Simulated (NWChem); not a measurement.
# AlH5S; SMILES of its parts S.[AlH3]

```xyz
7

Al     0.0273    -1.3916     0.0123
H      1.5402    -1.6246     0.4631
H     -1.1402    -1.4963     1.0951
H     -0.3453    -1.5739    -1.5308
S      0.1600     1.2099     0.0480
H      0.9222     1.4140    -1.0470
H     -0.9887     1.5047    -0.5964
```
Atoms are numbered in this order, from 1.

Results from NWChem. Pople sets run with spherical d functions. Coordinates come from a B3LYP/6-31G* (spherical d) optimisation. Atomic charges in e: unrestrained fits to the electrostatic potential beside Mulliken populations; buried atoms are poorly determined by the fit.

Problem. Estimate the computed values for Hartree-Fock/6-31G*. Quantities: ESP Al1; Mulliken Al1; ESP S5; Mulliken S5; relative RMS misfit of the potential (%).

Solution. The ESP Al1 is 0.72, the Mulliken Al1 is 0.50 and the ESP S5 comes out as -0.18. The Mulliken S5 is -0.20 and the relative RMS misfit of the potential (%) is 29.
